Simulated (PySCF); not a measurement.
**Electron correlation in Ra⁺ (radium, charge +1)**

[Rn] 7s1, 2S determinant. Computed with PySCF 2.14 in ANO-RCC-VTZP (9s8p5d3f2g, 97 functions), with the spin-free X2C one-electron Hamiltonian (Gaussian nucleus). Frozen: [Xe] 4f14 5d10; 9 electrons correlated.

```csv
level,correlation energy (mhartree)
CCSD,-167.03
(T),-4.78
CCSD(T),-171.81
```

Diagnostics: T1 = 0.011, D1 = 0.0431, largest double amplitude 0.027.

Task: Is a single reference adequate?

Result: Yes, within this model without spin-orbit coupling: T1 lies below 0.03 and no double amplitude reaches 0.07.
